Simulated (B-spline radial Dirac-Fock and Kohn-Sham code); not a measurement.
Compton profile of Md¹⁷⁺

System: Md¹⁷⁺ in the configuration [Xe] 4f14 5d10 5f4 6s2.

Input of the calculation (task.json; shells as n, l, electrons):

```json
{"items": [{
  "Z": 101,
  "q": 17,
  "cfg": [[1, 0, 2], [2, 0, 2], [2, 1, 6], [3, 0, 2], [3, 1, 6], [3, 2, 10], [4, 0, 2], [4, 1, 6], [4, 2, 10], [4, 3, 14], [5, 0, 2], [5, 1, 6], [5, 2, 10], [5, 3, 4], [6, 0, 2]],
  "A": 258,
  "rrms": 5.8921,
  "do": ["scatter"],
  "s": [0.0, 0.05, 0.06, 0.08, 0.1, 0.13, 0.16, 0.2, 0.26, 0.33, 0.42, 0.53, 0.68, 0.86, 1.1, 1.4, 1.78, 2.26, 2.88, 3.66, 4.66, 5.93, 7.55],
  "pz": [0, 0.1, 0.2, 0.3, 0.4, 0.5, 0.6, 0.8, 1.0, 1.2, 1.4, 1.6, 1.8, 2.0, 2.5, 3.0, 4.0, 5.0, 7.0, 10.0, 15.0, 20.0, 30.0, 40.0, 60.0, 100.0],
  "hv_scatter": [2000, 5000, 8047.8, 10000, 17479.3, 30000, 100000, 1000000]
}]}
```

Run with: `python xray_run.py task.json out`

Model: the impulse approximation on configuration-average Dirac-Fock orbitals. Program: a radial finite-basis atomic code. pz is in atomic units of momentum; subshell profiles are per electron, for a selection of subshells; open shells are spread over both j values by their weights.

```tsv
pz	J total	J 1s1/2	J 2p3/2	J 4f7/2	J 6s1/2
0	5.709	0.00635	0.0137	0.0402	0.337
0.2	5.687	0.00635	0.0137	0.0402	0.328
0.3	5.660	0.00635	0.0137	0.0402	0.317
0.4	5.624	0.00635	0.0137	0.0402	0.302
0.5	5.580	0.00635	0.0137	0.0402	0.284
0.6	5.528	0.00635	0.0137	0.0402	0.263
0.8	5.411	0.00635	0.0137	0.0402	0.218
1	5.284	0.00635	0.0137	0.0402	0.172
1.2	5.156	0.00635	0.0137	0.0402	0.131
1.4	5.033	0.00635	0.0137	0.0402	0.0977
1.6	4.916	0.00635	0.0137	0.0402	0.0738
1.8	4.805	0.00635	0.0137	0.0402	0.0588
2	4.693	0.00635	0.0137	0.0402	0.0509
2.5	4.388	0.00635	0.0137	0.0402	0.0471
3	4.015	0.00634	0.0137	0.0402	0.0445
4	3.184	0.00633	0.0137	0.0400	0.0226
5	2.528	0.00632	0.0136	0.0394	0.00892
7	1.840	0.00629	0.0136	0.0360	0.00669
10	1.220	0.00622	0.0134	0.0258	0.00158
15	0.6215	0.00607	0.0128	0.0100	0.000832
20	0.3599	0.00586	0.0115	0.00320	0.000241
30	0.1490	0.00531	0.00794	0.000318	8.83e-05
40	0.07321	0.00467	0.00469	3.86e-05	4.36e-05
60	0.02451	0.00337	0.00136	1.16e-06	4.00e-06
100	0.006139	0.00156	0.000128	< 1e-6	2.34e-06
```

J(0) = 5.709. The 5d5/2 subshell gives the largest part, 12 %.

Mean momentum ⟨p⟩ by subshell (a.u.): 1s1/2 135, 2s1/2 47.9, 2p1/2 61.5, 2p3/2 46.2, 3s1/2 23.2, 3p1/2 27.6, 3p3/2 23.0, 3d3/2 27.6, 3d5/2 26.4, 4s1/2 12.5, 4p1/2 14.1, 4p3/2 12.3, 4d3/2 13.9, 4d5/2 13.4, 4f5/2 14.8, 4f7/2 14.6, 5s1/2 6.63, 5p1/2 7.16, 5p3/2 6.35, 5d3/2 6.72, 5d5/2 6.49, 5f5/2 6.37, 5f7/2 6.28, 6s1/2 3.77.
